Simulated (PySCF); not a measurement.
Isomers of C2H10N2Si, mass 90.061 u with the commonest isotopes. The calculation used PySCF 2.14.0, PBE0-D3(BJ)/def2-SVP geometry optimisation, gas phase. One conformer each, none proved a minimum here; rigid rotors.

Question: Order these by out-of-plane moment Σ m c² = (Ia + Ib − Ic)/2, largest first.
A. `[CH3:1][CH2:2][NH:3][SiH2:4][NH2:5]` with C1–C2–N3–Si4 -92°, C2–N3–Si4–N5 -151°, N3–Si4–N5–H -151° and 61°
B. `[CH3:1][NH:2][SiH2:3][NH:4][CH3:5]` with C1–N2–Si3–N4 147°, N2–Si3–N4–C5 145°
C. `[CH3:1][N:2]([CH3:3])[SiH2:4][NH2:5]` with C1–N2–Si4–N5 148°, N2–Si4–N5–H -63° and 144°

Answer: C (14.30 u·Å²), A (13.67 u·Å²), B (9.87 u·Å²).

Question: Order these by rotational constant C, largest first.
A. `[CH3:1][CH2:2][NH:3][SiH2:4][NH2:5]` with C1–C2–N3–Si4 -92°, C2–N3–Si4–N5 -151°, N3–Si4–N5–H -151° and 61°
B. `[CH3:1][N:2]([CH3:3])[SiH2:4][NH2:5]` with C1–N2–Si4–N5 148°, N2–Si4–N5–H -63° and 144°
C. `[CH3:1][NH:2][SiH2:3][NH:4][CH3:5]` with C1–N2–Si3–N4 147°, N2–Si3–N4–C5 145°

Answer: B (2100 MHz), A (1617 MHz), C (1580 MHz).

Question: Order these by rotational constant A, smallest first.
A. `[CH3:1][CH2:2][NH:3][SiH2:4][NH2:5]` with C1–C2–N3–Si4 -92°, C2–N3–Si4–N5 -151°, N3–Si4–N5–H -151° and 61°
B. `[CH3:1][N:2]([CH3:3])[SiH2:4][NH2:5]` with C1–N2–Si4–N5 148°, N2–Si4–N5–H -63° and 144°
C. `[CH3:1][NH:2][SiH2:3][NH:4][CH3:5]` with C1–N2–Si3–N4 147°, N2–Si3–N4–C5 145°

Answer: B (6414 MHz), A (11940 MHz), C (14225 MHz).

| SMILES | point group | Ia (u·Å²) | Ib (u·Å²) | Ic (u·Å²) | κ | μa (D) | μb (D) | μc (D) |
| --- | --- | --- | --- | --- | --- | --- | --- | --- |
| CCN[SiH2]N | C1 | 42.33 | 297.55 | 312.54 | -0.98 | 0.43 | 0.94 | 0.21 |
| CN[SiH2]NC | C2 | 35.53 | 304.13 | 319.91 | -0.99 | 0.00 | 1.33 | 0.00 |
| CN(C)[SiH2]N | C1 | 78.80 | 190.51 | 240.70 | -0.74 | 0.49 | 0.63 | 0.70 |

Run times: 3 timed runs behind this (PBE0-D3(BJ)/def2-SVP geometry optimisation; inputs of 15 atoms) needed 53 to 70 s of wall time each, on one thread of Arm Neoverse N1 or Intel Xeon Platinum 8488C (where recorded). Some hosts were shared with other jobs.
